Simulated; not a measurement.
Cf94+, configuration [He] 2s2. All-electron calculation, scalar-relativistic Kohn-Sham, BLYP, spin-polarised, spherical densities, finite nucleus; Fermi nuclear charge, rms radius 5.84 fm (estimated from 0.836 A^(1/3) + 0.57 fm). Program: a radial shooting solver on a logarithmic mesh with Libxc functionals.

Normalised radial functions P(r) = r R(r), r in bohr:

r	1s
0.0009808	3.5515
0.001179	3.9667
0.001417	4.4122
0.001703	4.8839
0.002048	5.3750
0.002461	5.8749
0.002982	6.3897
0.003585	6.8557
0.004309	7.2687
0.005179	7.5974
0.006225	7.8061
0.007483	7.8574
0.008995	7.7160
0.01081	7.3556
0.013	6.7665
0.01575	5.9244
0.01893	4.9474
0.02275	3.8819
0.02735	2.8262
0.03287	1.8807
0.03951	1.1233
0.0475	0.5892
0.05709	0.2643
0.06862	0.0983
0.08315	0.0275
0.09995	0.0061
0.1201	0.0010
0.1444	0.0001
0.1736	0.0000

1s: eigenvalue -149203 eV, 0 radial nodes, <r> = 0.0124 bohr, 90 % of the charge inside 0.0230 bohr.

Time and hardware: the calculation behind this took 0.09 s of wall time on one thread (processor not recorded).
